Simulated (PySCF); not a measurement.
**From computed data to an observable: oscillator strength and radiative lifetime**

Al2(mu-Me)2(H)4 (C2H10Al2), SMILES [CH3][AlH2].[CH3][AlH2] (of the two monomers; the molecule is their bridged dimer), neutral, multiplicity 1.

Coordinates come from a ωB97X-D3(BJ)/def2-SVP optimisation. The isomer is the one that the SMILES or the coordinates give; other isomers of the formula were not compared.

PySCF with TDDFT-PBE0/def2-SVPD puts the first singlet state with f over 0.02 at 7.19 eV (vertical), with the transition dipole (0.000, 0.568, 0.000) in atomic units.

### Question
Find the oscillator strength, the wavelength and the radiative lifetime that this transition would have in vacuum if emission retraced absorption.

### Answer

|μ|² = 0.3226 au, so |μ| = 1.44 D. ΔE = 7.19/27.211 = 0.2642 hartree. f = (2/3) ΔE |μ|² = 0.057 (the program prints 0.057).
λ = 1239.84/7.19 = 172 nm; ν = 57991 cm⁻¹.
Einstein's coefficient A = 0.6670 ν² f s⁻¹ (ν in cm⁻¹) = 1.3e8 s⁻¹, so τ = 1/A = 7.8 ns. This state is S3; the lower singlets have f = 0.000, 0.001. The figure is the radiative limit of this one transition; relaxation, internal conversion, crossing to triplets and a medium change what is measured.
